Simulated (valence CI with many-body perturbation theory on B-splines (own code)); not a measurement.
Values are calculated unless marked as measured or tabulated.
Sensitivity of CI+MBPT for Fm⁶⁷⁺

Level of theory: relativistic CI+MBPT: five valence electrons over a frozen Dirac-Fock core [Ar] 3d10, a basis of 6 s, 6 p, 5 d, 3 f, 1 g functions for each j, with the one-electron correlation potential Σ1, the two-electron term Σ2, the three-electron term Σ3, Breit, model QED; selected CI, second order for the rest, scaled by the run's own slope (own B-spline code, finite nucleus).

No measured spectrum was set against this ion. As an estimate, large intervals hold to a few tenths of a per cent, small ones and those within an open d or f shell to about a per cent. Among the levels kept, up to 410 cm⁻¹ of a level comes from second order outside the variational space, and about a tenth of that is noise between levels of different J, which matters for small intervals.

The reference run has the lowest level (4s^2 4p1/2^2 4p3/2) J=3/2 and an ionisation energy of 4840.60 eV. Its largest variational space holds 10000 state functions.

Levels are named by their leading jj configuration (3d3/2^4 stands for four electrons in 3d with j = 3/2), which in mixed levels can hold well under half, so a name can repeat and another be missing. Letters in brackets count levels of one name in rising energy.

Changed runs:
A. factor on the speed of light 1 → 100; QED terms on → off
B. screening of Σ1 on → off
C. selection threshold (hartree) 2e-08 → 1e-05; orbitals per symmetry with explicit Σ2 and valence Breit (the others get mean screening factors) 5 → 3
D. Davidson tolerance 2e-05 → 0.03 (bad on purpose)

Excitation energies of the reference run in cm⁻¹, and shifts in cm⁻¹:

| Level | Reference | B | C | D |
| --- | --- | --- | --- | --- |
| (4s^2 4p1/2^2 4d3/2) J=3/2 | 2023280 | -98 | -20 | 0 |
| (4s^2 4p1/2^2 4d5/2) J=5/2 | 2897700 | -14 | +14 | +0.1 |
| (4s^2 4p1/2 4p3/2^2) J=3/2 | 3886050 | +222 | +46 | 0 |
| (4s^2 4p1/2 4p3/2^2) J=5/2 | 3949330 | +221 | +33 | +0.1 |
| (4s^2 4p1/2 4p3/2^2) J=1/2 | 4036130 | +222 | +69 | 0 |
| (4s^2 4p1/2^2 4f5/2) J=5/2 | 5093100 | +122 | -23 | +0.1 |
| (4s 4p1/2^2 4p3/2^2) J=5/2 | 5296470 | +169 | +13 | +0.1 |
| (4s^2 4p1/2^2 4f7/2) J=7/2 | 5364590 | +173 | -10 | +0.1 |
| (4s 4p1/2^2 4p3/2^2) J=1/2 | 5487360 | +168 | +50 | 0 |
| (4s 4p1/2^2 4p3/2^2) J=3/2 | 5501980 | +166 | +30 | +0.1 |
| (4s^2 4p1/2 4p3/2 4d3/2) J=5/2 [a] | 5893800 | +124 | +10 | +0.1 |
| (4s^2 4p1/2 4p3/2 4d3/2) J=3/2 [a] | 5905840 | +125 | +20 | +0.1 |
| Ionisation energy (eV) | 4840.60 | +0.06 | +0.027 | 0 |

Run A ends with another lowest level, (4s^2 4p1/2 4p3/2^2) J=3/2, and an ionisation energy of 4727.90 eV.

Timing: 5 timed runs behind this took 24 to 33 s of wall time each (median 31 s), on one thread of Arm Neoverse V2. The hosts were shared, so the times are rough.
